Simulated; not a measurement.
Reaction (substitution at a C–C bond): `C[CH2][Zn][OH]` + HBr → `[OH][Zn][CH2]Br` + CH₄

Calculated with an electronic-structure code (gas phase, PBE0-D4/def2-TZVP geometries, no zero-point term in ΔE). CBS: MP2 limit from def2 TZ/QZ plus the TZ coupled-cluster correction, frozen cores. This one scheme is used for every species. Functionals use def2-TZVPP. For Br outer-core shells are correlated without core-valence functions, which leaves a few kJ/mol of doubt a bond. Scalar relativity is left out up to krypton. One conformer a species, not always the lowest.

| level | ΔE (kJ/mol) | difference from CCSD(T)/CBS |
| --- | --- | --- |
| r2SCAN0-D4 | -3.8 | 0.5 |
| BHLYP-D4 | -6.1 | -1.8 |
| r2SCAN0 | -3.9 | 0.4 |
| HF/def2-SVP | 2.7 | 7.0 |
| MP2/def2-TZVPP | -3.1 | 1.2 |
| CCSD(T)/def2-TZVPP | -2.8 | 1.5 |
| HF/def2-QZVPP | -8.7 | -4.4 |
| MP2/def2-QZVPP | -4.0 | 0.3 |
| HF/CBS(def2) | -8.7 | -4.4 |
| CCSD/CBS(def2) | -3.5 | 0.8 |
| CCSD(T)/CBS | -4.3 | 0 |

Largest T1 diagnostic among the species: 0.015.

In def2-TZVPP, CCSD(T) changes the Hartree–Fock value by +6.0 kJ/mol (the triples alone add −0.9 kJ/mol) and MP2 changes it by +5.6 kJ/mol. Leaving LDA and LC-ωPBE aside and taking each functional with its dispersion term where it has one, the values, not all of them listed here, spread over 5.7 kJ/mol, from BLYP-D4 to CAM-B3LYP-D4. LDA lies +10.4 kJ/mol from PBE without D4.

CCSD(T)/CBS has its own doubt, a few kJ/mol and more with outer-core shells, so smaller differences from it don't rank the levels.

Wall-clock times of runs on species here (2 to 10 atoms): CCSD(T)/def2-SVP single point (2 runs), 0.2 to 0.45 s each on 2 threads; PBE0-D4/def2-TZVP vibrational analysis (4 runs), 1.7 s to 2.2 min each on 2 to 4 threads. They ran on various AMD EPYC, Arm Neoverse and Intel Xeon processors (where recorded). Some hosts were shared, so the times are rough. The program was a development build.
